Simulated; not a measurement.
methanol (CH4O), singlet, at a GFN2-xTB geometry.

Input for the program:
Input:
```yaml
crystal:
  periodic: [false, false, false]
  atoms:
    - {symbol: C, position_ang: [-0.05774864, 0.65750333, 0.00623833]}
    - {symbol: O, position_ang: [-0.03498085, -0.74857812, -0.00758921]}
    - {symbol: H, position_ang: [-1.10610419, 0.95010140, 0.00407242]}
    - {symbol: H, position_ang: [0.88017380, -1.04794998, -0.00613415]}
    - {symbol: H, position_ang: [0.42182552, 1.06188832, 0.90433371]}
    - {symbol: H, position_ang: [0.43044352, 1.07956523, -0.87898825]}
basis:
  gaussian:
    orbitals: def2-TZVPD
hamiltonian:
  xc: hf
```

### Question
What does this run give for the total energy, number of basis functions?

### Answer

```
Property                           Result
-------------------------  --------------
total energy               -115.093768 Ha
number of basis functions             113
```
